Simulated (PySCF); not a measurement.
How methods differ on the ionisation energy of Bk⁸³⁺

Bk⁸³⁺ [Ne] 3s2 3p2 (3P) → Bk⁸⁴⁺ [Ne] 3s2 3p1 (2P), as a difference of total energies. Calculation: PySCF 2.14, in an uncontracted even-tempered set (16 s from 31 bohr⁻², ratio 2.5; 13 p from 40 bohr⁻², ratio 2.5; 4 d from 150 bohr⁻², ratio 2.7; 4 f from 230 bohr⁻², ratio 2.7); the spin-free X2C one-electron Hamiltonian (Gaussian nucleus). Correlated levels: outer shells: 1s2 frozen; virtual orbitals above 40 to 60 times the deepest correlated orbital energy dropped. The calculations carry no spin-orbit coupling.

| method | ionisation energy (eV) |
| --- | --- |
| UHF | 12144.5 |
| MP2 (outer shells) | 12145.4 |
| SCS-MP2 (outer shells) | 12145.2 |
| CCSD (outer shells) | 12145.4 |
| CCSD(T) (outer shells) | 12145.4 |

Spin-orbit coupling is strong in these open shells (close to jj coupling). The scalar numbers leave it out and a first-order estimate fails, so it can dominate the gap to the real levels.

Breit and QED terms and the two-electron picture change are absent.

For comparison: 13090 ± 190 eV (theoretical estimate listed by NIST; NIST Atomic Spectra Database, ionization energies).
